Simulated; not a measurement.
Reaction (ligand exchange at a B–Cl bond): `CC(C)BCl` + H₂S → `CC(C)BS` + HCl

Calculated with an electronic-structure code (gas phase, PBE0-D4/def2-TZVP geometries, no zero-point term in ΔE). CCSD(T)/CBS adds triple-zeta CCSD(T) − MP2 to the extrapolated MP2 energy (def2 sets, frozen cores). This one scheme is used for every species. DFT in def2-TZVPP. HSE06 is defined as in plane-wave codes. Each species was taken in one conformer, which may not be the lowest.

```
             level  ΔE (kJ/mol)  difference from CCSD(T)/CBS
            PBE-D4          0.1                         -4.4
           PBE0-D4          2.4                         -2.1
        r2SCANh-D4          4.0                         -0.5
          BHLYP-D4          8.0                          3.5
           ωB97X-V          7.5                          3.0
               PBE          1.3                         -3.2
            revPBE          1.8                         -2.7
            r2SCAN          4.0                         -0.5
              PBE0          3.6                         -0.9
           r2SCANh          4.6                          0.1
             HSE06          3.5                         -1.0
         CAM-B3LYP          8.2                          3.7
SCS-MP2/def2-TZVPP          5.7                          1.2
SCS-MP2/def2-QZVPP          6.2                          1.7
      HF/CBS(def2)         15.4                         10.9
     MP2/CBS(def2)          4.6                          0.1
       CCSD(T)/CBS          4.5                            0
```

Largest T1 diagnostic among the species: 0.012.

In def2-TZVPP, CCSD(T) changes the Hartree–Fock value by −11.4 kJ/mol (the triples alone add −2.0 kJ/mol) and MP2 changes it by −11.3 kJ/mol. From BLYP to BHLYP (50 % exact exchange), in def2-TZVPP and without D4, ΔE moves by +4.3 kJ/mol. Leaving LDA and LC-ωPBE aside and taking each functional with its dispersion term where it has one, the values, not all of them listed here, spread over 8.4 kJ/mol, from revPBE-D4 to BHLYP-D4.

CCSD(T)/CBS has its own doubt, a few kJ/mol and more with outer-core shells, so smaller differences from it don't rank the levels.

Wall times of runs on species here (2 to 14 atoms): revPBE-D4/def2-TZVPP single point (4 runs), 0.15 to 2.8 s each on 2 to 4 threads; PBE0-D4/def2-TZVPP single point (4 runs), 0.2 to 3.8 s each on 2 to 4 threads; LC-wPBE/def2-TZVPP single point, 3.3 s on 4 threads; wB97X-V/def2-TZVPP single point (4 runs), 0.45 to 10 s each on 2 to 4 threads; MP2/def2-QZVPP single point (2 runs), 30 to 34 s each on 4 threads; PBE0-D4/def2-TZVP vibrational analysis (4 runs), 1.5 s to 3.7 min each on 2 to 4 threads. The processor was Arm Neoverse V1 (where recorded). Some hosts were shared, and the program was a development build.
